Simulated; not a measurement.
All-electron atom: Sn+ in [Kr] 4d10 5s2 5p1. All-electron calculation, Dirac Kohn-Sham, PBE, spin-unpolarised, spherical densities, point nucleus; open shells fill j = l - 1/2 first. Program: a radial shooting solver on a logarithmic mesh with Libxc functionals.

Unscreened Slater integrals over Kohn-Sham orbitals (cm^-1). Large and small components are both included. Empty in this configuration: 5p3/2.

integral,value
"F0(5p1/2,5p1/2)",69873
"F0(5p1/2,5s1/2)",76415
"G1(5p1/2,5s1/2)",50067
"F0(5p1/2,4d5/2)",88266
"G3(5p1/2,4d5/2)",7367.6
"F0(5p1/2,4d3/2)",88382
"G1(5p1/2,4d3/2)",8339.1
"F0(5p1/2,5p3/2)",68545
"G2(5p1/2,5p3/2)",36390
"F0(5s1/2,5s1/2)",85676
"F0(5s1/2,4d5/2)",105200
"G2(5s1/2,4d5/2)",14647
"F0(5s1/2,4d3/2)",105400
"G2(5s1/2,4d3/2)",14135
"F0(5s1/2,5p3/2)",74597
"G1(5s1/2,5p3/2)",47334
"F0(4d5/2,4d5/2)",180430
"F2(4d5/2,4d5/2)",90202
"F4(4d5/2,4d5/2)",59258
"F0(4d5/2,4d3/2)",181600
"F2(4d5/2,4d3/2)",90788
"G2(4d5/2,4d3/2)",90721
"G4(4d5/2,4d3/2)",59615
"F0(4d5/2,5p3/2)",85283
"F2(4d5/2,5p3/2)",21631
"G1(4d5/2,5p3/2)",7484.8
"G3(4d5/2,5p3/2)",6485.4
"F0(4d3/2,4d3/2)",182800
"F2(4d3/2,4d3/2)",91406
"F0(4d3/2,5p3/2)",85389
"F2(4d3/2,5p3/2)",21329
"G1(4d3/2,5p3/2)",7169.6
"G3(4d3/2,5p3/2)",6272.1
"F0(5p3/2,5p3/2)",67307
"F2(5p3/2,5p3/2)",35859

Timing: the run behind this took 0.2 s of wall time on one thread (processor not recorded).
